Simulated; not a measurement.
Coupled-cluster diagnostics for ZnMe(nPr) (C₄H₁₀Zn).

Geometry of the singlet (PBE-D4/def2-SVP):

```
atom    x (Å)    y (Å)    z (Å)
 Zn1   0.8039   1.4157   0.0535
  C2   1.6076   3.0532  -0.6357
  H3   0.8788   3.6434  -1.2301
  H4   2.4746   2.8336  -1.2936
  H5   1.9703   3.7034   0.1881
  C6  -0.0027  -0.2287   0.7477
  C7  -0.6810  -1.1208  -0.3057
  C8  -1.2986  -2.3959   0.2773
  H9  -0.7397   0.0490   1.5365
 H10   0.7872  -0.8084   1.2793
 H11   0.0517  -1.4037  -1.0949
 H12  -1.4734  -0.5475  -0.8378
 H13  -2.0696  -2.1532   1.0389
 H14  -1.7811  -3.0214  -0.5029
 H15  -0.5281  -3.0186   0.7793
```

Correlated methods freeze 13 core orbitals.

Problem. Estimate the CCSD(T) correlation energy, the shares of MP2 and (T), T1 and the reference's ⟨S²⟩ for: charge 0, singlet, own geometry in def2-TZVP; and the rough time on 4 threads of Intel Xeon 6975P-C on a shared host.

Solution. 
| state | basis | correlation (eV) | MP2 share (%) | (T) share (%) | T1 | ⟨S²⟩ (pure) | wall time |
| --- | --- | --- | --- | --- | --- | --- | --- |
| charge 0, singlet, own geometry | def2-TZVP | -32.088 | 95.4 | 3.3 | 0.012 | 0.00 (0.00) | 36 s |
Customary marks for T1 are 0.02 (closed shells), 0.045 (open shells) and about 0.05 (3d metals). T1 stays under 0.02 throughout.
